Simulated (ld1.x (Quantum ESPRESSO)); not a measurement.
# protactinium: one change to a TM potential, before and after

* Element: protactinium
* Generator: ld1.x (Quantum ESPRESSO) 7.5
* Type: norm-conserving Troullier–Martins (Kleinman–Bylander form)
* Functional: PBE
* Relativity: scalar-relativistic
* Frozen core: [Rn]
* Valence charge: 5
* Reference configuration: 5f2 6d2 7s1 7p0
* Partial waves: 7s (bound): rc 3.10 bohr; 7p (bound, empty): rc 4.20 bohr; 6d (bound): rc 3.95 bohr; 5f (bound): rc 1.35 bohr
* Local potential: the f channel
* Core correction: Bessel-smoothed model core, default radius (core density twice the valence density)

All-electron outer shells of the reference configuration (PBE, scalar-relativistic, ld1.x):

| shell | level (eV) | outermost node (bohr) | outermost maximum (bohr) |
| --- | --- | --- | --- |
| 6s | -44.83 | 0.80 | 1.39 |
| 6p | -21.64 | 0.91 | 1.65 |
| 7s | -3.84 | 1.80 | 3.58 |
| 6d | -1.92 | 1.10 | 2.49 |
| 5f | -1.58 | 0.45 | 1.11 |
| 7p | -1.04 | 2.28 | 5.22 |

Change: wave 6d (bound): rc 3.95 bohr becomes 6d (bound): rc 2.96 bohr.

Cutoffs: the cutoffs (Ry, on a coarse ladder) from which the occupation-weighted sum of valence levels, in a spherical-Bessel basis at the reference potential, stays within 10 and 1 mRy of its value at 400 Ry; they do not see the model core or the augmentation charge, which bear on the density cutoff. Errors are all-electron minus pseudo energies relative to the spin-unpolarised reference configuration.

**Question.** How do hardness, ghosts and transferability respond?

**Answer.** The potential gets neither clearly harder nor softer (100 Ry and 120 Ry → 100 Ry and 120 Ry); both files keep a bound ghost (d, p, s); the errors of the 7 common tests hardly move.

| quantity | base | changed |
| --- | --- | --- |
| cutoff, loose | 100 Ry | 100 Ry |
| cutoff, tight | 120 Ry | 120 Ry |
| bound ghosts | s, p, d | s, p, d |
| error for 5f2 6d1 7s2 7p0, meV [ΔE -1.86 eV] | -13 | -13 |
| error for 5f2 6d1 7s1 7p0, meV [ΔE 4.73 eV] | -19 | -20 |
| error for 5f2 6d1 7s0 7p0, meV [ΔE 16.55 eV] | -94 | -94 |
| error for 5f2 6d2 7s0 7p0, meV [ΔE 6.13 eV] | -15 | -15 |
| error for 5f1 6d0 7s0 7p0, meV [ΔE 65.48 eV] | -2272 | -2280 |
| error for 5f3 6d0 7s2 7p0, meV [ΔE -1.06 eV] | -158 | -158 |
| error for 5f2 6d0 7s0 7p0, meV [ΔE 34.44 eV] | -416 | -420 |
| s: phases at 4.57 bohr within 0.05 rad from the reference energy up to (Ry; the scan ends near 5) | 0.6 | 0.6 |
| p: phases at 4.57 bohr within 0.05 rad from the reference energy up to (Ry; the scan ends near 5) | n/a | n/a |
| d: phases at 4.57 bohr within 0.05 rad from the reference energy up to (Ry; the scan ends near 5) | 3.5 | 3.5 |
| f: phases at 4.57 bohr within 0.05 rad from the reference energy up to (Ry; the scan ends near 5) | to the end of the scan | to the end of the scan |

Base: These tests converged, but a pseudo level misses the all-electron one widely, so the file describes the atom poorly there or has found another state: 5f1 6d0 7s0 7p0: 5f by 3.1 eV (a node warning on the way). Changed file: These tests converged, but a pseudo level misses the all-electron one widely, so the file describes the atom poorly there or has found another state: 5f1 6d0 7s0 7p0: 5f by 3.1 eV (a node warning on the way). A true bound ghost makes a file unfit for plane-wave use even where its test errors are small: the radial tests pick states by their node count and pass the ghost by.

Time and hardware: of two timed runs behind this, the shorter took 1.9 s of wall time and the longer 2.8 s, on one thread (processor not recorded).
